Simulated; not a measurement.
Computed with an electronic-structure code on PBE0-D4/def2-TZVP structures; ΔE is electronic, products minus reactants. CCSD(T)/CBS adds triple-zeta CCSD(T) − MP2 to the extrapolated MP2 energy (def2 sets, frozen cores). This one scheme is used for every species. Functionals use def2-TZVPP. Each species was taken in one conformer, which may not be the lowest.

Reaction (substitution at a C–Si bond): `NC[SiH3]` + `[AlH2][SH]` → `NC[S][AlH2]` + SiH₄

`NC[SiH3]`:

Cartesian coordinates in Å:
```
N 0.899 0.104 1.213
C 0.672 0.055 -0.226
Si -1.141 -0.304 -0.585
H 0.374 0.858 1.636
H 1.875 0.264 1.427
H 1.252 -0.774 -0.647
H 0.983 0.958 -0.777
H -1.991 0.708 0.106
H -1.524 -1.654 -0.099
H -1.399 -0.216 -2.048
```

`[AlH2][SH]`:

```xyz
5

Al    0.639    0.100    0.074
S    -1.163   -1.046   -0.365
H     2.011   -0.674   -0.030
H     0.497    1.624    0.469
H    -1.984   -0.004   -0.149
```

`NC[S][AlH2]`:

Cartesian coordinates in Å:
```
N 1.715 -0.706 -0.146
C 0.868 0.360 0.320
S -0.144 1.014 -1.061
Al -2.124 0.333 -0.497
H 1.175 -1.535 -0.361
H 2.406 -0.947 0.553
H 1.497 1.189 0.649
H 0.192 0.101 1.144
H -3.338 0.710 -1.436
H -2.247 -0.520 0.835
```

SiH₄:

```xyz
5

Si    0.000    0.000    0.000
H     0.783    0.335   -1.216
H     0.034    1.147    0.942
H     0.589   -1.195    0.654
H    -1.406   -0.287   -0.380
```

```csv
species,PBE0 energy (Eh)
`NC[SiH3]`,-386.35295
`[AlH2][SH]`,-642.21259
`NC[S][AlH2]`,-736.79436
SiH₄,-291.75661
```

(1) Work out ΔE.

Largest T1 diagnostic among the species: 0.011.

Results:

(1) ΔE = (-736.79436) + (-291.75661) − (-386.35295) − (-642.21259) = 0.01457 Eh = +38.3 kJ/mol. CCSD(T)/CBS gives +37.8 kJ/mol.

Leaving LDA and LC-ωPBE aside and taking each functional with its dispersion term where it has one, the values, not all of them listed here, spread over 9.0 kJ/mol, from revPBE-D4 to ωB97M-V. From PBE to PBE0 (25 % exact exchange), in def2-TZVPP and without D4, ΔE moves by +3.4 kJ/mol. In def2-TZVPP, CCSD(T) changes the Hartree–Fock value by −3.6 kJ/mol (the triples alone add −2.7 kJ/mol) and MP2 changes it by −4.6 kJ/mol.

Wall times of runs on species here (5 to 10 atoms): revPBE-D4/def2-TZVPP single point (4 runs), 1 to 3.2 s each; PBE-D4/def2-TZVPP single point (4 runs), 0.6 to 4 s each; LC-wPBE/def2-TZVPP single point (2 runs), 2 to 3.5 s each; wB97M-V/def2-TZVPP single point (4 runs), 2.2 to 14 s each; PBE0-D4/def2-TZVP relaxation (4 runs), 2 to 71 s each; PBE0-D4/def2-TZVP vibrational analysis (4 runs), 9 s to 3.1 min each. They ran on 2 threads of Arm Neoverse V2 or Intel Xeon 6975P-C (where recorded). Some hosts were shared, so the times are rough. The program was a development build.
